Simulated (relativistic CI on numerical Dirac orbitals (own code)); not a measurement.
**Level scheme of Rn3+**

Computed by Dirac-Coulomb-Breit CI, separate exchange-only KLI orbitals for each configuration, QED by a radiative potential, valence Slater integrals scaled by 0.85, P86 correlation energy added to each configuration (own radial code, finite nucleus).

CI space (outside the closed core [Xe] 4f14 5d10): 6s2.6p3, 6s.6p4, 6s2.6p2.6d, 6p5, 6s2.6p2.6f, 6s2.6p2.7s, 6s.6p3.6d, 6s2.6p2.7p, 6s2.6p2.5f, 6s2.6p2.8s, 6s2.6p2.7d, 6s.6p3.6f, 6s2.6p2.8p, 6s2.6p.5f.6d, 6s2.6p2.9s, 6s2.6p2.8d, 6s2.6p2.5g, 6s2.6p2.7f, 6s2.6p2.9p, 6s.6p3.7s, 6s2.6p.6d.6f, 6s.6p2.7s2, 6s.6p3.7p, 6s2.6p.5f.5g, 6s.6p3.5f, 6p4.5f, 6s2.6p.6d2, 6s2.6d3, 6s2.6d2.6f, 6s2.6d2.7s, 6s.6p.6d3, 6s2.6d2.7p, 6s2.6p.5f2, 6s2.5f2.6d, 6s2.5f2.6f, 6s2.5f2.7s, 6s.6p.5f2.6d, 6s2.5f2.7p, 6s2.6p.6f2, 6s2.6d.6f2, 6s2.6f3, 6s2.6f2.7s, 6s.6p.6d.6f2, 6s2.6f2.7p, 6s2.6p.5g2, 6s2.5g2.6d, 6s2.5g2.6f, 6s2.5g2.7s, 6s.6p.5g2.6d, 6s2.5g2.7p, 6s2.6p.6d.7s, 6s2.6d.6f.7s, 6s2.6d.7s2, 6s.6p.6d2.7s, 6s2.6d.7s.7p, 6s2.6p.7s2, 6s2.6f.7s2, 6s.6p.6d.7s2, 6s2.7s2.7p. Double excitations out of closed p, d and f shells are left out; levels of such configurations are missing from the list, as are those of other unlisted configurations, and high levels can miss mixing partners. These lack a partner that the ground configuration has and come out too high: 6s2.6p2.5f, 6s2.6p2.8s, 6s2.6p2.7d, 6s.6p3.6f, 6s2.6p2.8p.

The lowest level is 6s2.6p3 4S°_3/2, with 40 % of that term; Hund's rules for 6s2.6p3 give 4S° with J = 3/2, in agreement.

```tsv
No.	Configuration	Term	J	E (eV)	%	Landé g	jj configuration (%)
1	6s2.6p3	4S°	3/2	0.0000	40	1.485	6p3/2 (95)
2	6s2.6p3	2D°	3/2	3.7762	49	1.378	6p1/2 6p3/2^2 (95)
3	6s2.6p3	2D°	5/2	4.6093	98	1.200	6p1/2 6p3/2^2 (98)
4	6s2.6p3	2P°	1/2	5.7634	98	0.665	6p1/2 6p3/2^2 (98)
5	6s2.6p3	2P°	3/2	9.6564	57	1.272	6p3/2^3 (95)
6	6s2.6p2.6d	4F	3/2	15.1881	39	0.803	6p1/2^2 6d3/2 (91)
7	6s.6p4	4P	5/2	15.5041	38	1.410	6p1/2^2 6d5/2 (47)
8	6s2.6p2.7s	4P	1/2	16.3155	53	2.077	6p1/2^2 7s (93)
9	6s.6p4	4P	5/2	16.9743	33	1.288	6p1/2^2 6d5/2 (43)
10	6s.6p4	4P	3/2	18.0948	32	1.206	6s 6p3/2^2 (39)
11	6s.6p4	4P	1/2	18.2691	46	2.357	6s 6p3/2^2 (56)
12	6s2.6p2.6d	2F	5/2	19.2812	49	0.965	6p1/2 6p3/2 6d3/2 (94)
13	6s2.6p2.6d	4D	1/2	19.3711	69	0.300	6p1/2 6p3/2 6d3/2 (92)
14	6s2.6p2.6d	2P	3/2	19.3781	43	1.213	6p1/2 6p3/2 6d3/2 (49)
15	6s2.6p2.6d	4D	3/2	19.4794	36	1.165	6p1/2 6p3/2 6d5/2 (39)
16	6s2.6p2.6d	4F	7/2	19.5662	67	1.265	6p1/2 6p3/2 6d5/2 (86)
17	6s2.6p2.6d	2F	7/2	19.9269	46	1.173	6p1/2 6p3/2 6d3/2 (67)
18	6s2.6p2.7p	4D°	1/2	19.9867	44	0.674	6p1/2^2 7p1/2 (97)
19	6s2.6p2.5f	4G°	5/2	20.0375	40	0.825	6p1/2^2 5f5/2 (94)
20	6s2.6p2.6d	2D	5/2	20.0536	29	1.176	6p1/2 6p3/2 6d5/2 (80)
21	6s2.6p2.6d	4F	9/2	20.3062	51	1.225	6p1/2 6p3/2 6d5/2 (95)
22	6s2.6p2.5f	2F°	7/2	20.3599	24	1.150	6p1/2^2 5f7/2 (93)
23	6s2.6p2.7s	2P	1/2	20.4366	44	1.099	6p1/2 6p3/2 7s (67)
24	6s2.6p2.7s	4P	3/2	20.4635	86	1.676	6p1/2 6p3/2 7s (95)
25	6s2.6p2.7s	2D	3/2	20.9730	28	1.040	6p1/2 6p3/2 7s (49)
26	6s2.6p2.6d	2D	5/2	21.0995	21	1.340	6p1/2 6p3/2 6d3/2 (35)
27	6s2.6p2.7s	4P	5/2	21.2662	34	1.385	6p1/2 6p3/2 7s (66)
28	6s2.6p2.7p	4D°	3/2	21.3269	26	1.338	6p1/2^2 7p3/2 (97)
29	6s2.6p2.6d	2P	1/2	21.7864	40	1.132	6p1/2 6p3/2 6d3/2 (34)
30	6s2.6p2.6d	2G	7/2	21.8483	45	1.057	6p1/2 6p3/2 6d5/2 (71)
```

Energies count from the lowest computed level; ° marks odd parity. Filled j subshells are mostly left out of the jj labels.

The mean weight of the leading LS term, summed over parents, in these 30 levels is 47 %, and that of the leading jj configuration (from the same eigenvectors) 75 %, so jj coupling describes them better and the LS labels are nominal.

Correlation outside the listed configurations is missing or only estimated: errors of thousands of cm⁻¹ between configurations and terms are usual at this charge. Rates and lifetimes follow the computed energies and can be off by large factors. The fine structure of a lone outer electron comes out too small, for d and f at times inverted, and misplaced configurations move strength between like terms.

LS names give the leading component of a level, which can be under half, so a name can repeat, a term be missing and a line seem to break the LS rules.

Run time: the run behind this took 24 s of wall time on one thread of AMD EPYC 7R43 (Zen 3). The host was shared, so the time is rough.
